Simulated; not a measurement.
Po+, configuration [Hg] 6p2.5 7p0.5 (fractional occupations, a model configuration). Calculated with a radial shooting solver on a logarithmic mesh with Libxc functionals: scalar-relativistic Kohn-Sham, r2SCAN, spin-polarised, spherical densities, finite nucleus; open shells are filled with parallel spins first (spin-orbit coupling, left out, can overturn this in heavy ions); meta-GGA in the generalised Kohn-Sham scheme; Fermi nuclear charge, rms radius 5.5628 fm.

Normalised radial functions P(r) = r R(r), r in bohr:

```
   r/bohr * 5d up, o 5d down (the largest magnitude, 1.04, reaches the edge; | marks zero, & curves that meet)
 0.003727                             &
 0.005215                             &
 0.007239                             &
  0.01013                             &
  0.01418                             &
  0.01968                             |&
  0.02754                             | &
  0.03853                             |  &
  0.05349                             |     &
  0.07485                             |        &
   0.1047                             |        *o
   0.1454                             |    &
   0.2035                        &    |
   0.2847                &            |
   0.3952                  &          |
   0.5531                             |     &
   0.7678                             |                     *o
    1.074                             |                          &
    1.503                             |                  &
    2.087                             |       o*
     2.92                             | o*
    4.087                             &
    5.673                             &
    7.939                             &
    11.11                             &
    15.42                             &
    21.58                             &
```

5d up: eigenvalue -45.266 eV, 2 radial nodes at r = 0.177, 0.500 bohr, <r> = 1.18 bohr, 90 % of the charge inside 1.76 bohr. 5d down: eigenvalue -44.959 eV, 2 radial nodes at r = 0.177, 0.500 bohr, <r> = 1.16 bohr, 90 % of the charge inside 1.73 bohr.

Cost: the calculation behind this took 0.3 s of wall time on one thread (processor not recorded).
